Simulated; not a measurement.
C3H6OSi can be A, `O=C1CC[SiH2]1`, or B, `OC#CC[SiH3]`.

Gas-phase electronic energies from the program, PBE0-D4/def2-TZVP geometries. CBS: MP2 limit from def2 TZ/QZ plus the TZ coupled-cluster correction, frozen cores. DFT in def2-TZVPP. One conformer a species, not always the lowest.

Q: Which is lower in electronic energy at CCSD(T)/CBS, and by how much? (Best estimate.)

A: the program gave: A, by 129.6 kJ/mol.

Q: Give E(B) − E(A) in kJ/mol with BLYP-D4, r2SCAN-D4, CCSD(T)/def2-SVP, PBE0-D4, CCSD/def2-TZVPP, LDA (SPW92), ωB97M-V. (Estimate.)

A: the program gave: BLYP-D4 128.8, r2SCAN-D4 141.8, CCSD(T)/def2-SVP 131.9, PBE0-D4 143.8, CCSD/def2-TZVPP 127.2, LDA (SPW92) 146.0, ωB97M-V 135.3. None reverses the order clearly.

Q: Does the order hold for the free energy at 298.15 K (harmonic terms from PBE0-D4)? (Best estimate.)

A: the program gave: Yes: G(B) − G(A) = +115.2 kJ/mol, for one conformer each.

Largest T1 diagnostic: 0.015.

In def2-TZVPP, CCSD(T) changes the Hartree–Fock value by +20.7 kJ/mol (the triples alone add +3.5 kJ/mol) and MP2 changes it by +14.4 kJ/mol. Leaving LDA and LC-ωPBE aside and taking each functional with its dispersion term where it has one, the values, not all of them listed here, spread over 26.1 kJ/mol, from B2PLYP to revPBE-D4. LDA lies +3.2 kJ/mol from PBE without D4.

Wall-clock times of runs on species here (11 atoms): revPBE-D4/def2-TZVPP single point (2 runs), 1.4 to 1.6 s each; PBE0-D4/def2-TZVPP single point (2 runs), 1.9 to 2.2 s each; B97M-V/def2-TZVPP single point (2 runs), 4.5 to 4.8 s each; PBE0-D4/def2-TZVP vibrational analysis (2 runs), 1.9 to 2.2 min each. They ran on 4 threads of virtual AMD Turin (where recorded). Some hosts were shared, and the program was a development build.
